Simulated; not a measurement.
Cost and result for the atomization energy of `C=C(C)BC` (14 atoms, 13 bonds).

```xyz
14

C     1.1090    0.5973   -1.6072
C     0.2698    0.3631   -0.5891
C    -0.9081    1.2586   -0.3373
B     0.5671   -0.8634    0.3124
C    -0.3013   -1.2990    1.5311
H     1.9592   -0.0524   -1.7862
H     0.9812    1.4356   -2.2902
H    -1.8449    0.6944   -0.3753
H    -0.9712    2.0704   -1.0657
H    -0.8572    1.7019    0.6618
H     1.5300   -1.5259    0.0276
H     0.3252   -1.4936    2.4088
H    -0.7549   -2.2724    1.2966
H    -1.1040   -0.6147    1.8128
```

The species carries charge 0 and has multiplicity 1. All single points use the PBE0-D4/def2-TZVP geometry. It is one conformer, not always the lowest. Program: an electronic-structure code. All runs use 4 threads of an Arm Neoverse V2 on a shared host. Times are those of one run each, without the atoms' runs, and a repeat can differ threefold. Electronic energies, without spin–orbit coupling; frozen cores. CCSD(T)/CBS adds CCSD(T) − MP2 in def2-TZVPP to the MP2 limit, and its time is that of the two runs behind it. T1 = 0.010. B3LYP takes the VWN-RPA correlation (the form of Gaussian; ORCA's B3LYP/G).

CCSD(T)/CBS is a level of theory with its own doubt, some kJ/mol a heavy atom from the limit and from the frozen cores, so smaller differences don't rank the functionals.

```json
{"level": "PBE-D4/def2-TZVPP (with forces)", "functions": "281", "wall time": "2.5 s", "atomization (kcal/mol)": "1368.6", "difference from CCSD(T)/CBS": "29.6", "per bond": "2.3"}
{"level": "PBE0-D4/def2-TZVPP", "functions": "281", "wall time": "2.5 s", "atomization (kcal/mol)": "1353.6", "difference from CCSD(T)/CBS": "14.6", "per bond": "1.1"}
{"level": "B3LYP-D4/def2-TZVPP (with forces)", "functions": "281", "wall time": "4.4 s", "atomization (kcal/mol)": "1347.5", "difference from CCSD(T)/CBS": "8.5", "per bond": "0.7"}
{"level": "r2SCAN-D4/def2-TZVPP (with forces)", "functions": "281", "wall time": "4.4 s", "atomization (kcal/mol)": "1348.8", "difference from CCSD(T)/CBS": "9.8", "per bond": "0.7"}
{"level": "B2PLYP/def2-TZVPP", "functions": "281", "wall time": "5.5 s", "atomization (kcal/mol)": "1333.4", "difference from CCSD(T)/CBS": "-5.6", "per bond": "-0.4"}
{"level": "ωB97X-V/def2-TZVPP", "functions": "281", "wall time": "7.5 s", "atomization (kcal/mol)": "1342.6", "difference from CCSD(T)/CBS": "3.6", "per bond": "0.3"}
{"level": "ωB97M-V/def2-TZVPP (with forces)", "functions": "281", "wall time": "11 s", "atomization (kcal/mol)": "1346.8", "difference from CCSD(T)/CBS": "7.8", "per bond": "0.6"}
{"level": "MP2/def2-QZVPP", "functions": "555", "wall time": "31 s", "atomization (kcal/mol)": "1342.7", "difference from CCSD(T)/CBS": "3.7", "per bond": "0.3"}
{"level": "CCSD(T)/def2-TZVPP", "functions": "281", "wall time": "3 min", "atomization (kcal/mol)": "1312.4", "difference from CCSD(T)/CBS": "-26.6", "per bond": "-2.1"}
{"level": "CCSD(T)/CBS(def2)", "functions": "–", "wall time": "3.5 min", "atomization (kcal/mol)": "1339.0", "difference from CCSD(T)/CBS": "0.0", "per bond": "0.0"}
```

From PBE to PBE0 (25 % exact exchange), in def2-TZVPP and without D4, the atomization energy moves by −14.1 kcal/mol: exact exchange takes away binding that semilocal exchange gives to molecules. The D4 term adds +9.3 kcal/mol with B3LYP and +4.9 kcal/mol with PBE0; it sums over pairs of atoms, weighted by their polarisabilities, and B3LYP, whose exchange is more repulsive, gets the larger term. In def2-TZVPP, CCSD(T) changes the Hartree–Fock value by +280.0 kcal/mol (the triples alone add +15.9 kcal/mol) and MP2 changes it by +294.7 kcal/mol; breaking electron pairs costs correlation energy, which Hartree–Fock lacks.
